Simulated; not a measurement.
Sc4+, 17 electrons, occupied as [Ne] 3s1 3p6 (not the ground configuration).

Calculated with a radial shooting solver on a logarithmic mesh with Libxc functionals: scalar-relativistic Kohn-Sham, revPBE, spin-polarised, spherical densities, finite nucleus; open shells are filled with parallel spins first; Fermi nuclear charge, rms radius 3.5459 fm.

Energy parts (eV):
part                      energy
total                 -20654.318
kinetic                20814.168
electron-nucleus      -48145.094
Hartree                 7695.629
exchange-correlation   -1019.021

Orbitals (lengths in bohr, moments of r in powers of bohr; <r^-3> diverges for s and p1/2; r(max) is where P^2 peaks):
| orbital | occ. | eigenvalue (eV) | <r^2> | <r^-3> | r(max) | <1/r> |
|---|---|---|---|---|---|---|
| 1s up | 1 | -4455.500 | 0.007173 | - | 0.04779 | 20.77 |
| 1s down | 1 | -4455.074 | 0.007173 | - | 0.04779 | 20.77 |
| 2s up | 1 | -531.6727 | 0.1392 | - | 0.2834 | 4.302 |
| 2s down | 1 | -531.2771 | 0.1391 | - | 0.2835 | 4.301 |
| 2p up | 3 | -445.5091 | 0.1166 | 223.8 | 0.2323 | 4.203 |
| 2p down | 3 | -445.0958 | 0.1165 | 223.8 | 0.2323 | 4.203 |
| 3s up | 1 | -106.9718 | 1.210 | - | 0.9091 | 1.363 |
| 3s down | 0 | -105.2089 | 1.222 | - | 0.9109 | 1.358 |
| 3p up | 3 | -84.5644 | 1.365 | 28.56 | 0.9378 | 1.257 |
| 3p down | 3 | -82.9284 | 1.384 | 28.27 | 0.9407 | 1.250 |

The highest occupied level is 3p down at -82.928 eV. The configuration is held as typed, so some empty levels lie below it. The density falls to 0.001 e/bohr^3 at r = 2.61 bohr. The electron density at the nucleus is 7265 e/bohr^3 (large components only). Summed over all electrons, <r^2> = 10.45 bohr^2, which gives a Langevin (diamagnetic) susceptibility term of -8.28 x 10^-6 cm^3/mol. The spin density at the nucleus is 42.15 e/bohr^3 (1s 0.38, 2s 0.14, 3s 41.63). Spin moment in Bohr magnetons: 1.

Run time: the calculation behind this needed 0.09 s of wall time on one thread (processor not recorded).
